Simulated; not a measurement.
Species: Nb IV. Configuration: [Kr] 4d1.75 4f0.25 (fractional occupations, a model configuration).

Calculated with a radial shooting solver on a logarithmic mesh with Libxc functionals: non-relativistic Kohn-Sham, LDA (Slater exchange, Perdew-Zunger correlation), spin-polarised, spherical densities, point nucleus; open shells are filled with parallel spins first (spin-orbit coupling, left out, can overturn this in heavy ions); relativity is left out, which matters for an element this heavy.

Energy parts (eV):
part                       energy
total                 -102023.713
kinetic                101953.196
electron-nucleus      -241858.939
Hartree                 40921.709
exchange-correlation    -3039.679

Orbitals (lengths in bohr, moments of r in powers of bohr):
orbital,occ.,eigenvalue (eV),<r^4>
1s down,1,-18367.50,8.729e-06
1s up,1,-18367.50,8.729e-06
2s up,1,-2557.476,0.001671
2s down,1,-2557.260,0.001671
2p up,3,-2354.196,0.001124
2p down,3,-2354.031,0.001124
3s up,1,-452.4103,0.08774
3s down,1,-452.2591,0.08765
3p up,3,-375.1166,0.09196
3p down,3,-374.9509,0.09182
3d up,5,-233.3347,0.09887
3d down,5,-233.1105,0.09853
4s up,1,-88.1767,3.605
4s down,1,-87.0260,3.573
4p up,3,-66.3390,5.397
4p down,3,-65.1144,5.352
4d up,1.75,-33.0649,18.51
4d down,0,-31.7349,18.82
4f up,0.25,-11.1422,529.9
4f down,0,-10.3550,681.1

The highest occupied level is 4f up at -11.142 eV. The configuration is held as typed, so some empty levels lie below it. Virial ratio -V/T = 2.00069. The electron density at the nucleus is 4.787e+04 e/bohr^3. Spin moment in Bohr magnetons: 2. Summed over all electrons, <r^2> = 28.84 bohr^2, which gives a Langevin (diamagnetic) susceptibility term of -22.8 x 10^-6 cm^3/mol. The spin density at the nucleus is -0.6851 e/bohr^3 (1s -0.0161, 2s -0.1585, 3s 0.0022, 4s -0.5126). The density falls to 0.001 e/bohr^3 at r = 3.42 bohr.

Cost: the calculation behind this took 5.4 s (wall time) on one thread (processor not recorded).
